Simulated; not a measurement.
A basis-limit estimate, worked out

An elementary step of CH14ClFSi4, singlet (CH₁₂Si₄ ([CH3][Si]([SiH3])([SiH3])[SiH3]) + HCl + HF → CH₁₀Si₃ ([CH3][SiH]([SiH3])[SiH3]) + SiH₃F ([F][SiH3]) + HCl; bonds formed: Si1–H8, Si2–F9; bonds broken: Si1–Si2, H8–F9). “Start” is the structure reached by relaxing down from the saddle towards the reactants; PBE0-D4/def2-TZVP structures. The saddle:

```tsv
atom	x (Å)	y (Å)	z (Å)
Si1	-0.4517	-0.0506	-0.3334
Si2	2.0874	-0.3442	-0.0766
Si3	-1.9897	-0.2012	1.4354
Si4	-0.6813	-1.8902	-1.7628
C5	-0.4573	1.6273	-1.1704
H6	1.3348	1.4278	2.4337
Cl7	1.0430	2.7036	2.4630
H8	0.7146	-0.1884	0.9520
F9	1.5168	-0.2154	1.9921
H10	2.6069	-1.6772	0.2748
H11	1.9454	-0.3558	-1.5747
H12	2.8880	0.8595	0.2141
H13	-3.3559	-0.0423	0.8655
H14	-1.8723	-1.5498	2.0474
H15	-1.7405	0.8525	2.4500
H16	-2.1132	-2.2812	-1.8615
H17	0.0962	-3.0341	-1.2200
H18	-0.1751	-1.5400	-3.1155
H19	-1.4454	1.8250	-1.5941
H20	0.2771	1.6659	-1.9774
H21	-0.2283	2.4086	-0.4416
```

Program: an electronic-structure code. Basis: def2-TZVPP and def2-QZVPP. Cores are frozen in the correlated methods.

Energies in eV:

| quantity | saddle | start |
| --- | --- | --- |
| Hartree–Fock, triple zeta (X = 3) | -47911.58125 | -47913.91614 |
| Hartree–Fock, quadruple zeta (X = 4) | -47913.07372 | -47915.39945 |
| MP2 correlation, X = 3 | -32.85549 | -32.09192 |
| MP2 correlation, X = 4 | -35.46801 | -34.67427 |
| CCSD(T) correlation, X = 3 | -37.18474 | -36.51397 |

**Question.** Work out the barrier at the basis limit: extrapolate Hartree–Fock as E(X) = E∞ + A exp(−7.88 √X) and the MP2 correlation as E(X) = E∞ + B X^−2.97 (the exponents that Neese and Valeev fitted for def2-TZVPP and QZVPP), then add CCSD(T) − MP2 in triple zeta.

**Answer.** Each step is linear, so take the differences first (saddle − start): Hartree–Fock 2.33489 (X = 3) and 2.32573 (X = 4); MP2 correlation -0.76357 and -0.79374; CCSD(T) correlation -0.67077.
Two points give E∞ = E(4) + w [E(4) − E(3)], with w = 1/(exp(7.88 (2 − √3)) − 1) = 0.1377 for Hartree–Fock and w = 1/((4/3)^2.97 − 1) = 0.7407 for the correlation.
Hartree–Fock: 2.32573 + 0.1377 × (-0.00916) = 2.3245 eV.
MP2 correlation: -0.79374 + 0.7407 × (-0.03017) = -0.8161 eV.
CCSD(T) − MP2: -0.67077 − (-0.76357) = 0.0928 eV.
Sum: 2.3245 + (-0.8161) + 0.0928 = 1.6012 eV, or 36.92 kcal/mol. Plain CCSD(T) in triple zeta gives 1.6641 eV, so the larger basis shifts the result by -0.0629 eV.

No T1 diagnostic of these runs exceeds 0.014.

Labels in which every atom is bracketed show which atoms are joined, not bond orders.

For scale, one of the runs: CCSD(T)/def2-TZVPP, 468 basis functions, launched by `dft run in.yaml --threads 4 --pin off --events-out ev --progress --plain --max-ram 66560MiB --backend cuda --devices 0, --max-vram 37GiB`. Time: 48 s of wall clock on 4 CPU threads of an AMD EPYC 7R13 and a share of one NVIDIA H100; the host was shared. Peak host memory: 1.2 GiB.
